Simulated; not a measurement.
Co13+, configuration [He] 2s1 2p6 3s2 3p3 (not the ground configuration). Method: scalar-relativistic Kohn-Sham, PBEsol, spin-polarised, spherical densities, finite nucleus; open shells are filled with parallel spins first; Fermi nuclear charge, rms radius 3.7875 fm; computed with a radial shooting solver on a logarithmic mesh with Libxc functionals.

X-ray form factor f0, the Fourier transform of the density (f0(0) = 14):

sin(theta)/lambda (1/angstrom),f0 (electrons)
0.05,13.948
0.1,13.792
0.15,13.541
0.2,13.204
0.25,12.793
0.3,12.325
0.4,11.279
0.5,10.192
0.6,9.164
0.8,7.499
1,6.383
1.25,5.461
1.5,4.726
2,3.400

Timing: the run behind this took 0.08 s of wall time on one thread (processor not recorded).
